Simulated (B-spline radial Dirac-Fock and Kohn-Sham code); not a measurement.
# Elastic scattering of 12.8 keV electrons by the free moscovium atom

These are calculated numbers from a radial atomic solver; the model is relativistic (Dirac) partial waves in the static field of the Dirac-Fock atom with Furness-McCarthy exchange, without polarisation or absorption potentials.

| θ (°) | dσ/dΩ (a₀²/sr) | Sherman function |
| --- | --- | --- |
| 5 | 25.8 | 0.000 |
| 10 | 3.42 | -0.001 |
| 15 | 1.07 | -0.008 |
| 20 | 0.480 | -0.008 |
| 25 | 0.250 | 0.010 |
| 30 | 0.145 | 0.042 |
| 35 | 0.0919 | 0.067 |
| 40 | 0.0621 | 0.063 |
| 45 | 0.0444 | 0.016 |
| 50 | 0.0337 | -0.065 |
| 55 | 0.0272 | -0.152 |
| 60 | 0.0232 | -0.207 |
| 65 | 0.0205 | -0.209 |
| 70 | 0.0185 | -0.158 |
| 75 | 0.0167 | -0.066 |
| 80 | 0.0148 | 0.052 |
| 85 | 0.0129 | 0.182 |
| 90 | 0.0108 | 0.317 |
| 95 | 0.00875 | 0.446 |
| 100 | 0.00683 | 0.553 |
| 105 | 0.00520 | 0.600 |
| 110 | 0.00401 | 0.515 |
| 115 | 0.00339 | 0.226 |
| 120 | 0.00339 | -0.185 |
| 125 | 0.00403 | -0.490 |
| 130 | 0.00530 | -0.598 |
| 135 | 0.00710 | -0.579 |
| 140 | 0.00933 | -0.510 |
| 145 | 0.0118 | -0.429 |
| 150 | 0.0145 | -0.351 |
| 155 | 0.0171 | -0.279 |
| 160 | 0.0195 | -0.214 |
| 165 | 0.0215 | -0.155 |
| 170 | 0.0231 | -0.101 |
| 175 | 0.0240 | -0.050 |

The total elastic cross section is 3.91 a₀², the first transport cross section 0.179 a₀² and the second, weighted with (3/2) sin²θ, 0.274 a₀². The mean deflection is ⟨1 − cos θ⟩ = 0.0459, and 1.3 % of the collisions scatter beyond 90°.

On this grid of angles the cross section has a minimum near 115°.
